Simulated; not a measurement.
Final energies of CuI in kcal/mol relative to the state "singlet", each level at its own relaxed geometry (unnamed code in def2-TZVP with def2 ECPs; correlated levels with the program's default frozen cores; open shells unrestricted; singlets unrestricted at r2SCANh, unrestricted at CAM-B3LYP, restricted at MP2). Multiplicity 5 is not shown (unconverged, doubtful, dissociated or too high). An optimiser finds the nearest stationary point, so a lower structure may exist.

The multiplicity alone is fixed; the levels may sit in different spatial states of the open shells.

MP2 started from a stationary point reached with r2SCANh/def2-TZVP with def2 ECPs, and so inherits that basin.

The structure taken as zero, at frozen-core MP2/def2-TZVP with def2 ECPs:

```xyz
2

Cu    -0.7965    -0.5648    -0.6624
I      0.7965     0.5648     0.6624
```
Charge 0, spin multiplicity 1.

```
state              ends at MP2 as  r2SCANh  CAM-B3LYP   MP2
-------  ------------------------  -------  ---------  ----
triplet  bonds of the start (C∞v)     49.2       57.8  98.0
singlet  bonds of the start (C∞v)      0.0        0.0   0.0
```

Spin–orbit coupling is left out, which matters for heavy atoms.
